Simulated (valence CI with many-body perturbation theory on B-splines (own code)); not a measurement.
# Pa⁹⁺: one-electron terms

Method: relativistic CI+MBPT: four valence electrons over a frozen Dirac-Fock core [Xe] 4f14 5d10, radial functions for each j: 8 s, 8 p, 9 d, 9 f, 6 g, 3 h, 2 i, with the one-electron correlation potential Σ1 (screened to all orders), the two-electron term Σ2, the three-electron term Σ3, Breit, model QED; selected single and double excitations, second order for the rest, scaled by the run's own slope (own B-spline code, finite nucleus).

No measured spectrum was set against this ion. As an estimate, levels hold to about 250 cm⁻¹ or 0.2 % of their energy and the worst to 1 %, as in measured heavy ions of charge 2 to 7; those with d or f electrons hold less well. Core correlation moves these levels by up to 18000 cm⁻¹, and in measured spectra 5 to 20 % of such shifts remained as error; rates that hang on mixing are uncertain with them.

These are the spectroscopic orbitals of the CI (the correlating ones are not listed), shaped by the core and the other valence electrons. h is the expectation value of the core's Dirac-Fock operator, without the valence repulsion; Σ1 is computed up to l = 3 at one energy for each symmetry, that of its lowest orbital but kept below the first core excitation, so for empty shells it is not the orbital's own correlation shift; Breit and QED include the response of the core.

```
Orbital  h (hartree)  Σ1 (cm⁻¹)  Breit (cm⁻¹)  QED (cm⁻¹)  ⟨r⟩ (bohr)
  6s1/2      -7.4784     -19857          1087        1201       1.415
  7s1/2      -4.3093      -5429           443         463       2.496
  8s1/2      -2.8179      -2302           211         222       3.900
  6p1/2      -6.6804     -18244          1710        95.4       1.516
  7p1/2      -3.9332      -4925           652        34.3       2.698
  8p1/2      -2.6164      -2232           330        17.5       4.156
  6p3/2      -6.1842     -15452           712         144       1.650
  7p3/2      -3.7134      -4472           289        56.8       2.868
  8p3/2      -2.4975      -2080           178        29.9       4.363
  6d3/2      -5.0115      -9150           343       -50.6       1.946
  7d3/2      -3.1415      -3279           160       -22.6       3.301
  8d3/2      -2.1737      -1675          90.3       -12.7       4.928
  6d5/2      -4.9291      -8538           155       -20.4       1.986
  7d5/2      -3.1015      -3135          74.8        -9.1       3.348
  8d5/2      -2.1509      -1616          45.0        -5.1       4.985
  5f5/2      -6.1353     -17461          -323        -137       1.231
  6f5/2      -3.6013      -4536         -59.6       -43.4       2.603
  5f7/2      -6.1004     -16617          -548        -107       1.244
  6f7/2      -3.5841      -4432          -137       -33.0       2.619
  5g7/2       -3.405                    -48.7        -3.0       2.429
  5g9/2      -3.4075                    -53.7        -2.6       2.426
```

Among the shells of the start configuration 6s2 6p2, Σ1 is largest in size for 6s1/2, where it is 1.2 % of h.

Lowest root of each symmetry, sizes in configuration state functions:

```tsv
J	Parity	Roots	Reference	Variational	Second order	Change by selected CI (cm⁻¹)	Change by second order (cm⁻¹)
0	even	5	28	15658	370479	-6162	-8
1	even	4	63	29714	936302	-5412	-17
2	even	9	88	39995	1840069	-5921	-35
3	even	6	81	39997	1714740	-7087	-48
4	even	7	67	39340	2125765	-7858	-68
5	even	3	41	38100	1398273	-7105	-42
6	even	2	20	26373	1196125	-12678	-46
0	odd	3	14	14426	256967	-9061	-14
1	odd	9	40	39999	891553	-9220	-19
2	odd	13	55	39992	1404241	-6216	-31
3	odd	11	56	39993	1469519	-7481	-69
4	odd	8	47	39791	1432913	-7762	-65
5	odd	4	33	39240	1225136	-5353	-32
6	odd	2	18	37171	1122343	-7289	-52
```

Run time: the run behind this took 7.7 min of wall time on one thread of Intel Xeon at 2.3 GHz. The host was shared with other jobs, which can slow a run.
